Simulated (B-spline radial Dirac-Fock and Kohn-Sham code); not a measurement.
**Photoelectron lines of Bk²⁺ at 2910 eV**

System: Bk²⁺, configuration [Rn] 5f9.

Calculated with a radial B-spline solver, using Dirac-Hartree-Slater photoionisation with all multipoles and Dirac-Fock thresholds. The asymmetry parameter β is from the dipole term alone. Kinetic energies are from the vacuum level. Open shells are spread statistically over j, without multiplet splitting.

```
subshell  electrons  binding (eV)  kinetic (eV)  σ (kb)     β
      4s          2        1773.9        1136.1    12.3  1.53
   4p1/2          2        1587.1        1322.9    13.4  1.33
   4p3/2          4        1273.3        1636.7    46.1  1.32
   4d3/2          4         978.4        1931.6    60.9  1.12
   4d5/2          6         921.8        1988.2    86.5  1.29
   4f5/2          6         531.6        2378.4    55.7  1.07
   4f7/2          8         516.7        2393.3    69.5  1.06
      5s          2         423.9        2486.1    4.10  1.63
   5p1/2          2         346.8        2563.2    4.35  1.61
   5p3/2          4         269.3        2640.7    12.4  1.51
   5d3/2          4         154.1        2755.9    12.5  1.31
   5d5/2          6         142.5        2767.5    17.3  1.41
   5f5/2       3.86         21.84        2888.2    3.62  1.13
   5f7/2       5.14         20.31        2889.7    4.39  1.11
      6s          2         76.79        2833.2   0.866  1.65
   6p1/2          2         52.18        2857.8   0.782  1.65
   6p3/2          4         39.39        2870.6    1.90  1.55
```

Branching ratios of the spin-orbit partners (statistical value in brackets): 4p 3.43 (2.00), 4d 1.42 (1.50), 4f 1.25 (1.33), 5p 2.84 (2.00), 5d 1.39 (1.50), 5f 1.21 (1.33), 6p 2.43 (2.00).
